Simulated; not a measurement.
Computed with an electronic-structure code on PBE0-D4/def2-TZVP structures; ΔE is electronic, products minus reactants. CBS: MP2 limit from def2 TZ/QZ plus the TZ coupled-cluster correction, frozen cores. Functionals use def2-TZVPP. For Ge, Se outer-core shells are correlated without core-valence functions, which leaves a few kJ/mol of doubt a bond. Scalar relativity is left out up to krypton. Each species was taken in one conformer, which may not be the lowest.

Reaction (substitution at a C–Ge bond): `[CH3][GeH]([CH3])[C]#N` + `OC(O)[SeH]` → `COC(O)[SeH]` + `[CH3][GeH2][C]#N`

```
       level  ΔE (kJ/mol)
     PBE0-D4         79.9
CAM-B3LYP-D4         70.1
         PBE         79.1
       BHLYP         71.1
```

**Question.** What does CCSD(T)/CBS give? (An estimate is asked.)

**Answer.** The calculation gave: +79.3 kJ/mol. The listed levels differ from it by 0.6, -9.2, -0.2, -8.2 kJ/mol.

Largest T1 diagnostic among the species: 0.012.

Leaving LDA and LC-ωPBE aside and taking each functional with its dispersion term where it has one, the values, not all of them listed here, spread over 11.0 kJ/mol, from CAM-B3LYP-D4 to PBE-QIDH. LDA lies −4.9 kJ/mol from PBE without D4. In def2-TZVPP, CCSD(T) changes the Hartree–Fock value by +12.2 kJ/mol (the triples alone add +1.1 kJ/mol) and MP2 changes it by +19.1 kJ/mol.

CCSD(T)/CBS has its own doubt, a few kJ/mol and more with outer-core shells, so smaller differences from it don't rank the levels.

Wall times of runs on species here (8 to 12 atoms): LC-wPBE/def2-TZVPP single point (2 runs), 3 to 3.5 s each; CAM-B3LYP-D4/def2-TZVPP single point (4 runs), 4 to 6.6 s each; PBE0-D4/def2-TZVP relaxation (4 runs), 23 to 46 s each; CCSD(T)/def2-TZVPP single point (4 runs), 96 s to 5.5 min each. They ran on 2 to 4 threads of Arm Neoverse V2 or Intel Xeon 6975P-C (where recorded). Some hosts were shared, so the times are rough. The program was a development build.
